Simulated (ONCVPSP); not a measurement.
## Building the ONCV potential for At (PW91, fully relativistic).

ONCVPSP 4.0.1 was run on this input:

```
# ATOM AND REFERENCE CONFIGURATION
# atsym  z   nc   nv     iexc    psfile
  At 85.00   10    5  -109134      upf
#
#   n    l    f
    1    0    2.00
    2    0    2.00
    2    1    6.00
    3    0    2.00
    3    1    6.00
    3    2   10.00
    4    0    2.00
    4    1    6.00
    4    2   10.00
    4    3   14.00
    5    0    2.00
    5    1    6.00
    5    2   10.00
    6    0    1.50
    6    1    5.50
#
# PSEUDOPOTENTIAL AND OPTIMIZATION
# lmax
    2
#
#   l,   rc,      ep,       ncon, nbas, qcut
    0    1.15    0.00    5    9   13.10
    1    1.65    0.00    3    7    9.40
    2    1.80    0.00    3    8    8.80
#
# LOCAL POTENTIAL
# lloc, lpopt,  rc(5),   dvloc0
    4    1    0.75    0.00
#
# VANDERBILT-KLEINMAN-BYLANDER PROJECTORs
# l, nproj, debl
    0    2    0.90
    1    2    1.10
    2    2    1.90
#
# MODEL CORE CHARGE
# icmod, fcfact, rcfact
    0    0.00    0.00
#
# LOG DERIVATIVE ANALYSIS
# epsh1, epsh2, depsh
   -8.00    5.00    0.04
#
# OUTPUT GRID
# rlmax, drl
    6.00    0.01
#
# TEST CONFIGURATIONS
# ncnf
    4
# nvcnf
#   n    l    f
    5
    5    0    2.00
    5    1    6.00
    5    2   10.00
    6    0    2.00
    6    1    5.00
#
    5
    5    0    2.00
    5    1    6.00
    5    2   10.00
    6    0    2.00
    6    1    4.00
#
    5
    5    0    2.00
    5    1    6.00
    5    2   10.00
    6    0    2.00
    6    1    3.00
#
    5
    5    0    2.00
    5    1    6.00
    5    2   10.00
    6    0    2.00
    6    1    2.00
#
```

Command:

```bash
oncvpspr.x < At.dat > At.out
```

Resulting log (shortened: citation, most of the input echo, consistency checks and plot data are left out):

```
ONCVPSP  (Optimized Norm-Conservinng Vanderbilt PSeudopotential)
relativistic version 4.0.1

#   n    l    f        energy (Ha)
    1    0    2.00    -3.5193473D+03
    2    0    2.00    -6.3741827D+02
    2    1    6.00    -5.1728479D+02    -6.1288483D+02
    3    0    2.00    -1.5551180D+02
    3    1    6.00    -1.2287259D+02    -1.4442428D+02
    3    2   10.00    -1.0033880D+02    -1.0486883D+02
    4    0    2.00    -3.6640266D+01
    4    1    6.00    -2.6396772D+01    -3.1779725D+01
    4    2   10.00    -1.7529616D+01    -1.8532910D+01
    4    3   14.00    -7.0436301D+00    -7.2823266D+00
    5    0    2.00    -6.8586071D+00
    5    1    6.00    -4.0255624D+00    -5.1231641D+00
    5    2   10.00    -1.4177853D+00    -1.5620647D+00
    6    0    1.50    -7.2691311D-01
    6    1    5.50    -2.2889121D-01    -3.4103828D-01

Reference configufation results
  iterations    24
  all-electron total energy (Ha)   -2.29294353D+04

Begin loop to  construct optimized pseudo wave functions
and semi-local pseudopoentials for all angular momenta

Calculating optimized projector #   1

 for l=   0

    Fraction of norm inside rc  0.916802
    Optimizing pswf for qcut=  13.08 a_B^-1,  ecut=  85.60 Ha
    Residual kinetic energy error=  1.68D-06 Ha
 ERROR pspot:  first pseudo wave function has node,          program will stop
 ERROR pspot: try changing psp parameters for this l
```

The run stopped because the optimised pseudo-wave of the first projector has a node, so the radial equation cannot be inverted for a potential.

The run took about 0.34 s on one core of a shared server CPU.
